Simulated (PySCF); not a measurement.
Cl (SMILES [Cl+]), charge +1, triplet; CCSD/6-31G** (PySCF).

Starting point, a job that works:

Here is a job for PySCF.
```python
from pyscf import gto, scf, cc

mol = gto.Mole()
mol.atom = '''
    Cl    0.00000000    0.00000000    0.00000000
'''
mol.basis = '6-31g**'
mol.charge = 1
mol.spin = 2
mol.verbose = 5
mol.build()

mf = scf.UHF(mol)
mf.kernel()

mycc = cc.CCSD(mf)
mycc.kernel()
print('E(CCSD) = %.10f' % mycc.e_tot)
mf.analyze()
```

It converges to -459.12118 Eh.

Edit:
```diff
 mol.basis = '6-31g**'
-mol.charge = 1
+mol.charge = 2
 mol.spin = 2
```

Task: Predict the outcome of the edited job.

Result: The charge was typed as 2. The program stops before any SCF cycle: `RuntimeError: Electron number 15 and spin 2 are not consistent`.

Edit:
```diff
 mol.charge = 1
-mol.spin = 2
+mol.spin = 3
 mol.build()
```

Task: What does the program do after this edit?

Result: spin was given the multiplicity 2S+1, but PySCF reads 2S. The program stops before any SCF cycle: `RuntimeError: Electron number 16 and spin 3 are not consistent`.
